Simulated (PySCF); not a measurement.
Molecule: `c1coc(-c2ccoc2)c1`, C8H6O2.

Bonds (- single, = double, # triple, : aromatic): C1:C2, C2:O3, O3:C4, C4-C5, C5:C6, C6:C7, C7:O8, O8:C9, C4:C10, C10:C1, C9:C5. C1 carries H11; C2 carries H12; C6 carries H13; C7 carries H14; C9 carries H15; C10 carries H16.

Frames of a GFN2-xTB Langevin trajectory at 300 K; GIAO PBE0/pcSseg-1 shieldings in PySCF 2.14, gas phase, non-relativistic; equivalent atoms averaged within each frame.

References, each an isolated molecule treated in the same way: ¹³C (σ = 186.93 ppm) against TMS; ¹⁷O (σ = 336.08 ppm) vs H2O. The references are static minima.

Q: How do the shifts (ppm) fluctuate along the trajectory?

A: 
```csv
time (fs),C4,C7,C2,C9,C5,C1,C10,C6,O3,O8
optimised geometry,154.7,147.9,145.5,143.1,125.3,118.2,112.6,114.0,290.9,295.9
250,157.0,155.4,144.7,140.5,126.3,121.3,120.6,116.8,290.8,280.9
425,161.7,147.0,152.9,147.5,128.1,118.2,121.3,116.2,323.9,321.2
625,153.4,155.3,156.0,149.3,129.4,123.0,111.4,120.1,295.4,323.6
800,165.8,158.5,151.2,142.1,122.0,125.8,125.4,126.3,316.8,323.6
1000,151.8,139.8,146.3,144.5,134.1,125.4,114.2,123.0,282.6,282.6
mean of frames,157.9,151.2,150.2,144.8,128.0,122.7,118.5,120.5,301.9,306.4
standard deviation,5.8,7.7,4.7,3.6,4.4,3.1,5.7,4.2,17.6,22.5
```

5 frames give an uncertainty of the mean of about the standard deviation over 2.2 at best, since frames this close in time may not be independent; classical motion lacks zero-point vibration, and the reference would need the same averaging.

Cost: 6 timed runs behind this (PBE0/pcSseg-1 NMR shielding; inputs of 16 atoms) took 23 to 25 s of wall time each (median 24 s), on one thread of Arm Neoverse V2 (where recorded). Some hosts were shared, so the times are rough.
